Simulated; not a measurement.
All-electron atom: Rg in [Rn] 5f14 6d9 7s1 7d1 (a chosen configuration; the ground configuration is not known). Calculated with a radial shooting solver on a logarithmic mesh with Libxc functionals: Dirac Kohn-Sham, PBE, spin-unpolarised, spherical densities, finite nucleus; open shells fill j = l - 1/2 first; Fermi nuclear charge, rms radius 6.05 fm (estimated from 0.836 A^(1/3) + 0.57 fm).

Normalised radial functions P(r) = r R(r) (large component), r in bohr:

r	5f5/2
0.0007707	0.0000
0.001317	0.0000
0.002233	0.0000
0.003817	0.0000
0.006524	0.0002
0.01115	0.0010
0.01891	0.0057
0.03232	0.0305
0.05523	0.1351
0.0944	0.4275
0.1601	0.7448
0.2736	0.2388
0.4676	-1.0509
0.7991	-1.1401
1.355	-0.3748
2.316	-0.0379
3.958	-0.0008
6.765	0.0000
11.47	0.0000
19.61	0.0000
33.51	0.0000

5f5/2: eigenvalue -72.922 eV, 1 radial node at r = 0.303 bohr, <r> = 0.723 bohr, 90 % of the charge inside 1.09 bohr.

The run behind this took 0.28 s on one thread (processor not recorded).
